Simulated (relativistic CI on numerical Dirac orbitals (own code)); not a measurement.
# Radial parameters of Pa XXXII

Computed by Dirac-Coulomb-Breit CI, KLI orbitals optimised for each configuration, a model potential for QED, unscaled Slater integrals (own radial code, finite nucleus).

Slater integrals F^k, G^k are unscaled and averaged over j, outside the closed core [Kr]; ζ comes from projecting the Hamiltonian with its Breit term on Σ l·s of the shell.

- 4d10 4f13 5s: ζ(4f) = 24322, G^3(4f,5s) = 44330 cm⁻¹; <r>(4f) = 0.343, <r^2>(4f) = 0.1358, <r>(5s) = 0.6155, <r^2>(5s) = 0.4222 (bohr units).
- 4d10 4f12 5s2: F^2(4f,4f) = 305510, F^4(4f,4f) = 198420, F^6(4f,4f) = 144860, ζ(4f) = 24769 cm⁻¹; <r>(4f) = 0.3405, <r^2>(4f) = 0.1337 (bohr units).
- 4d10 4f13 5p: ζ(4f) = 24385, F^2(4f,5p) = 122630, G^2(4f,5p) = 37801, G^4(4f,5p) = 35558, ζ(5p) = 375790 cm⁻¹; <r>(4f) = 0.3429, <r^2>(4f) = 0.1357, <r>(5p) = 0.6605, <r^2>(5p) = 0.4881 (bohr units).

Averages of the first 10 configurations, taken without configuration mixing, which lowers the lowest level and can move excited configurations by several eV; other configurations of the list can lie among them:

| Configuration | Parity | States | Average energy above the lowest level (eV) |
| --- | --- | --- | --- |
| 4d10 4f14 | even | 1 | 0.2 |
| 4d10 4f13 5s | odd | 28 | 149.0 |
| 4d10 4f12 5s2 | even | 91 | 309.9 |
| 4d10 4f13 5p | even | 84 | 262.5 |
| 4d10 4f12 5s 5p | odd | 1092 | 419.9 |
| 4d10 4f12 5p2 | even | 1365 | 537.1 |
| 4d10 4f13 5d | odd | 140 | 398.3 |
| 4d10 4f12 5s 5d | even | 1820 | 558.8 |
| 4d9 4f13 5s2 | odd | 140 | 670.9 |
| 4d10 4f12 5p 5d | odd | 5460 | 673.0 |

Timing: the run behind this needed 1.3 s of wall time on one thread (processor not recorded).
